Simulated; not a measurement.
Isoelectronic series with 4 electrons, each ion in its NIST ground configuration. Method: scalar-relativistic Kohn-Sham, r2SCAN, spin-polarised, spherical densities, finite nucleus; meta-GGA in the generalised Kohn-Sham scheme; Fermi nuclear charge, rms radius of each element as measured or else 0.836 A^(1/3) + 0.57 fm; computed with a radial shooting solver on a logarithmic mesh with Libxc functionals. Total energies (hartree) and mean radii <r> (bohr):

ion     configuration  E (hartree)       2s       1s
Be           [He] 2s2    -14.65204    2.618   0.4182
Mg8+         [He] 2s2   -162.34245   0.5728   0.1294
Ca16+        [He] 2s2   -472.00332   0.3227  0.07617
Ni24+        [He] 2s2   -947.09223   0.2236  0.05369
Kr32+        [He] 2s2  -1593.09799   0.1701  0.04122
Ru40+        [He] 2s2  -2417.84604   0.1364  0.03325
Te48+        [He] 2s2  -3431.98035   0.1131  0.02767
Nd56+        [He] 2s2   -4649.7007  0.09592  0.02352
Er64+        [He] 2s2   -6089.7532  0.08259  0.02028
Os72+        [He] 2s2   -7777.2860  0.07186  0.01766
Po80+        [He] 2s2   -9746.0965  0.06296  0.01548
U88+         [He] 2s2  -12042.0884  0.05538  0.01361
Fm96+        [He] 2s2  -14732.4793  0.04875  0.01196
Hs104+       [He] 2s2  -17912.0471  0.04282  0.01047

Time and hardware: 14 timed runs behind this took 0.05 to 0.07 s of wall time each (median 0.05 s), on one thread (processor not recorded).
